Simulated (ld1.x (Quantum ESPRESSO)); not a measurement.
## Building the ultrasoft potential for Nd (revPBE, scalar-relativistic).

```
Element                 : Nd (Z = 60)
Generator               : ld1.x (Quantum ESPRESSO) 7.5
Type                    : ultrasoft
Functional              : revPBE
Relativity              : scalar-relativistic
Frozen core             : [Kr] 4d10 5s2
Valence charge          : 12
Reference configuration : 4f4 5p6 5d0 6s0 6p0 (charge +2)
Partial waves           : 6s (bound, empty): rcut 2.65, rcutus 3.00 bohr; 6s channel at 1.6 Ry: rcut 2.65, rcutus 3.00 bohr; 5p (bound): rcut 2.20, rcutus 2.85 bohr; 6p (bound, empty): rcut 2.20, rcutus 2.85 bohr; 5d (bound, empty): rcut 2.45, rcutus 2.85 bohr; 5d channel at -0.6 Ry: rcut 2.45, rcutus 2.85 bohr; 4f (bound): rcut 0.85, rcutus 1.00 bohr; 4f channel at 0.9 Ry: rcut 0.85, rcutus 1.00 bohr
Local potential         : all-electron potential smoothed inside 2.70 bohr (lloc = -2)
Core correction         : a·sin(br)/r model core inside 0.50 bohr
Augmentation charge     : built from norm-conserving waves at rcut, not smoothed further
```

Results:

```json
{"Configuration tests": "test run stopped at test 4 of 7 (negative rho), 2 before it not solved; not counted: 4f4 5p6 5d0 6s2 6p0 (solver errors, printed error -1086 eV); 4f4 5p6 5d0 6s1 6p0 (solver errors, printed error -863 eV)", "Lowest eigenvalue of the overlap operator": "-0.02 (s channel); it is negative, so in a basis up to 400 Ry S is not positive definite and the file is unfit for use"}
```

A Bessel basis up to 400 Ry misses an occupied level by 0.23 Ry, so cutoffs and ghosts were not judged. Its overlap operator is not positive definite in a basis up to 400 Ry (lowest eigenvalue s -0.02), so the file is unfit for use: the generalised eigenproblem breaks down once the basis is large enough, and its test numbers describe a broken file.

Generation and tests took about 4 s on one core of a shared server CPU.
